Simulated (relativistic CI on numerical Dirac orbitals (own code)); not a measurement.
**Sensitivity of the levels of Lv XVI to α and to the nuclear radius**

Computed by Dirac-Coulomb-Breit CI, separate exchange-only KLI orbitals for each configuration, derivatives by finite differences, unscaled Slater integrals, QED left out (own radial code, finite nucleus).

Configuration list (outside the closed core [Xe] 4f14 5d10 5f14 6s2): 6p⁶6d, 6p⁶7s, 6p⁶6f, 6p⁵6d², 6p⁶7p, 6p⁵6d6f, 6p⁶7d. Double excitations out of closed p, d and f shells are left out; levels of such configurations are missing from the list, as are those of other unlisted configurations, and high levels can miss mixing partners.

With x = (α/α₀)² − 1 an excitation energy changes as ω = ω₀ + qx; K = 2q/ω₀ is the relative enhancement. Terms are leading LS components, so labels can repeat. The field-shift factor is F = δν/δ⟨r²⟩ for the transition from the lowest level.

Lowest level 6p⁶6d ²D3/2.

```tsv
Level	ω₀ (cm⁻¹)	q (cm⁻¹)	K	F (GHz/fm²)
6p⁶6d ²D5/2	65280	56070	1.72	90.1
6p⁶7s ²S1/2	295182	-474500	-3.22	4680
6p⁶7p ²P°1/2	451101	-415500	-1.84	1390
6p⁵6d² ⁴D°3/2	487010	26180	0.108	247
6p⁵6d² ⁴D°1/2	488482	26720	0.109	266
6p⁵6d² ⁴F°5/2	499082	27700	0.111	252
6p⁵6d² ²G°7/2	506037	25480	0.101	249
6p⁵6d² ⁴P°3/2	529199	30750	0.116	257
6p⁵6d² ⁴D°5/2	543916	80200	0.295	333
6p⁵6d² ⁴D°7/2	555987	82730	0.298	339
6p⁵6d² ⁴G°9/2	556231	81380	0.293	337
6p⁵6d² ⁴D°3/2	563121	83170	0.295	336
6p⁵6d² ⁴P°5/2	564434	82890	0.294	340
```

At this charge energies of transitions that change n are usually good to better than 1 %, and those within a shell (Δn = 0) to a few per cent. Levels and lines within the n = 5 or 6 shells can be off by up to 10 % or somewhat more, and those that change n by about 2 %, since core polarisation is missing.
